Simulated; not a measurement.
One change: `C[O][Ga]([SH])[O]C` becomes `C[O][In]([SH])[O]C`.

PBE0-D4/def2-TZVP geometries, multiplicity 1. Each molecule was computed in one conformer, which needn't be the lowest.

Elements past krypton have def2 core potentials. Scalar relativity is left out up to krypton.

| property | `C[O][Ga]([SH])[O]C` |
| --- | --- |
| LUMO energy (B3LYP/def2-TZVPP) / eV | -1.00 |
| HOMO–LUMO gap (PBE/def2-TZVPP) / eV | 4.64 |
| HOMO energy (PBE/def2-TZVPP) / eV | -6.27 |
| HOMO–LUMO gap (B3LYP/def2-TZVPP) / eV | 6.45 |
| HOMO energy (B3LYP/def2-TZVPP) / eV | -7.45 |
| HOMO energy (PBE0/def2-TZVPP) / eV | -7.71 |

Problem. Give the same properties after the change, and the shifts. (An estimate is asked.)

Solution. The program gave:
```json
{"property": "LUMO energy (B3LYP/def2-TZVPP) / eV", "`C[O][In]([SH])[O]C`": "-2.07", "shift": "-1.07"}
{"property": "HOMO–LUMO gap (PBE/def2-TZVPP) / eV", "`C[O][In]([SH])[O]C`": "3.43", "shift": "-1.21"}
{"property": "HOMO energy (PBE/def2-TZVPP) / eV", "`C[O][In]([SH])[O]C`": "-6.07", "shift": "0.20"}
{"property": "HOMO–LUMO gap (B3LYP/def2-TZVPP) / eV", "`C[O][In]([SH])[O]C`": "5.28", "shift": "-1.17"}
{"property": "HOMO energy (B3LYP/def2-TZVPP) / eV", "`C[O][In]([SH])[O]C`": "-7.35", "shift": "0.10"}
{"property": "HOMO energy (PBE0/def2-TZVPP) / eV", "`C[O][In]([SH])[O]C`": "-7.59", "shift": "0.12"}
```

With PBE0 the HOMO rises by 0.12 eV and the LUMO falls by 1.09 eV, so the gap narrows by about 1.21 eV. PBE moves the HOMO by 0.20 eV and ωB97M-V by 0.03 eV.

B3LYP here is the variant with VWN-RPA as its local correlation; programs differ in this.

Positive LUMOs are unbound, so they and the gaps depend on the basis.

Wall times of runs on species here (13 atoms): PBE0-D4/def2-TZVPP single point (2 runs), 2.6 to 2.7 s each; wB97M-V/def2-TZVPP single point (2 runs), 3.4 to 6 s each; B97M-V/def2-TZVPP single point, 4.8 s; PBE0-D4/def2-TZVP relaxation (2 runs), 22 to 92 s each; PBE0-D4/def2-TZVP vibrational analysis, 2.4 min. They ran on one NVIDIA H100 GPU, with 2 threads of AMD EPYC 7R13. The hosts and some GPUs were shared, so the times are rough. The program was a development build.
